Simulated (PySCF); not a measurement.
Isomers of C6H14OSi. Method used: PBE0-D3(BJ)/def2-SVP geometry optimisation, gas phase (PySCF). Energies are electronic, without zero-point or thermal terms, for one conformer each. No frequencies were run at this level. Point groups hold within 0.08 Å.

Problem. Rank from lowest to highest electronic energy at this level (kcal/mol).
A. `[CH3:1][O:2][C@@H:3]1[CH2:4][CH2:5][C@@H:6]([CH3:7])[SiH2:8]1` with C1–O2–C3–C4 -70°, O2–C3–C4–C5 -159°, C3–C4–C5–C6 52°, C4–C5–C6–C7 -167°, C5–C6–Si8–C3 15°
B. `[CH3:1][O:2][CH2:3][C@H:4]1[CH2:5][CH2:6][SiH2:7][CH2:8]1` with C1–O2–C3–C4 -178°, O2–C3–C4–C5 60°, C3–C4–C5–C6 176°, C4–C5–C6–Si7 -38°, C5–C6–Si7–C8 14°, C6–Si7–C8–C4 12°
C. `[CH3:1][CH2:2][SiH:3]1[CH2:4][CH2:5][O:6][CH2:7][CH2:8]1` with C1–C2–Si3–C4 -61°, C2–Si3–C4–C5 -162°, Si3–C4–C5–O6 55°, C4–C5–O6–C7 -73°, C5–O6–C7–C8 73°
D. `[CH2:1]=[C:2]([O:3][SiH3:4])[C:5]([CH3:6])([CH3:7])[CH3:8]` with C1–C2–O3–Si4 -1°
E. `[CH3:1][C:2](=[O:3])[SiH2:4][C:5]([CH3:6])([CH3:7])[CH3:8]` with C1–C2–Si4–C5 176°

Solution. C (0.0), D (2.0), E (10.6), B (10.9), A (17.2).

Neighbours under 2.5 kcal/mol apart (CC[SiH]1CCOCC1 and C=C(O[SiH3])C(C)(C)C; CC(=O)[SiH2]C(C)(C)C and COC[C@H]1CC[SiH2]C1) can change places with a better method, another conformer or zero-point energy.

```json
{"SMILES": "CC[SiH]1CCOCC1", "E (Eh)": "-601.00231", "E rel (kcal/mol)": "0.0", "dipole (D)": "1.20", "point group": "C1", "A, B, C (MHz)": "3357, 1037, 857.1"}
{"SMILES": "C=C(O[SiH3])C(C)(C)C", "E (Eh)": "-600.99911", "E rel (kcal/mol)": "2.0", "dipole (D)": "0.16", "point group": "Cs", "A, B, C (MHz)": "2959, 1025, 923.1"}
{"SMILES": "CC(=O)[SiH2]C(C)(C)C", "E (Eh)": "-600.98549", "E rel (kcal/mol)": "10.6", "dipole (D)": "1.72", "point group": "near Cs", "A, B, C (MHz)": "2879, 1028, 924.6"}
{"SMILES": "COC[C@H]1CC[SiH2]C1", "E (Eh)": "-600.98492", "E rel (kcal/mol)": "10.9", "dipole (D)": "1.29", "point group": "C1", "A, B, C (MHz)": "4549, 797.8, 711.7"}
{"SMILES": "CO[C@@H]1CC[C@@H](C)[SiH2]1", "E (Eh)": "-600.97483", "E rel (kcal/mol)": "17.2", "dipole (D)": "1.56", "point group": "C1", "A, B, C (MHz)": "3705, 1002, 838.3"}
```

Problem. How do the relative energies change in single points at PBE0/pcSseg-1 (no added dispersion term) on the same geometries?

Solution. 
```csv
SMILES,PBE0-D3(BJ)/def2-SVP (kcal/mol),PBE0/pcSseg-1 (kcal/mol),shift
CC[SiH]1CCOCC1,0.0,0.0,0.0
C=C(O[SiH3])C(C)(C)C,2.0,1.5,-0.5
CC(=O)[SiH2]C(C)(C)C,10.6,9.0,-1.6
COC[C@H]1CC[SiH2]C1,10.9,11.1,+0.2
CO[C@@H]1CC[C@@H](C)[SiH2]1,17.2,17.3,+0.1
```

Each column counts from its own lowest isomer. The order is unchanged; the largest shift is 1.6 kcal/mol.

Problem. As an exercise, what shares would exp(−E/RT) give at 298.15 K from these electronic energies alone (no entropy, no degeneracies)?

Solution. RT = 0.592 kcal/mol: CC[SiH]1CCOCC1 96.7 %, C=C(O[SiH3])C(C)(C)C 3.3 %, CC(=O)[SiH2]C(C)(C)C under 0.1 %, COC[C@H]1CC[SiH2]C1 under 0.1 %, CO[C@@H]1CC[C@@H](C)[SiH2]1 under 0.1 %.

Wall-clock times with 22 atoms in the input: PBE0/pcSseg-1 NMR shielding (5 runs), 37 to 96 s each; PBE0-D3(BJ)/def2-SVP geometry optimisation (5 runs), 88 s to 12 min each. They ran on one thread of Arm Neoverse N1 (where recorded). Each time covers all that its run computed. Some hosts were shared with other jobs.
